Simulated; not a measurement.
The same molecule with X = B, Al, Ga. PBE0-D4/def2-TZVP geometries, multiplicity 1. Each molecule was computed in one conformer, which needn't be the lowest.

Scalar relativity is left out up to krypton.

| X | molecule | mean X–C bond length / Å | mean X–H bond length / Å | HOMO–LUMO gap (ωB97M-V/def2-TZVPP) / eV | zero-point energy (PBE0-D4/def2-TZVP) / kJ/mol | HOMO energy (PBE/def2-TZVPP) / eV |
| --- | --- | --- | --- | --- | --- | --- |
| B | `CBC=O` | 1.562 | 1.199 | 9.90 | 173.7 | -5.50 |
| Ga | `[CH3][GaH][CH]=O` | 1.992 | 1.572 | 8.88 | 155.9 | -5.08 |

Problem. Give the row for X = Al, `[CH3][AlH][CH]=O`. (Best estimate.)

Solution. The calculation gave: 
```tsv
X	molecule	mean X–C bond length / Å	mean X–H bond length / Å	HOMO–LUMO gap (ωB97M-V/def2-TZVPP) / eV	zero-point energy (PBE0-D4/def2-TZVP) / kJ/mol	HOMO energy (PBE/def2-TZVPP) / eV
Al	`[CH3][AlH][CH]=O`	1.987	1.592	8.30	155.5	-5.01
```

From B to Ga the mean X–C bond length rises at each step, by 0.430 Å in all; the mean X–H bond length isn't monotonic: highest at Al, lowest at B; the HOMO–LUMO gap (ωB97M-V/def2-TZVPP) isn't monotonic: highest at B, lowest at Al; the zero-point energy (PBE0-D4/def2-TZVP) isn't monotonic: highest at B, lowest at Al; the HOMO energy (PBE/def2-TZVPP) isn't monotonic: highest at Al, lowest at B.

Positive LUMOs are unbound, so they and the gaps depend on the basis.

Wall times of runs on species here (9 atoms): PBE0-D4/def2-TZVPP single point (3 runs), 2.9 to 7 s each; B97M-V/def2-TZVPP single point (3 runs), 10 to 18 s each; PBE0-D4/def2-TZVP relaxation (3 runs), 34 s to 4.2 min each; PBE0-D4/def2-TZVP vibrational analysis (3 runs), 2.2 to 5.1 min each. They ran on 2 threads of various AMD EPYC, Arm Neoverse and Intel Xeon processors. The hosts were shared, and the program was a development build.
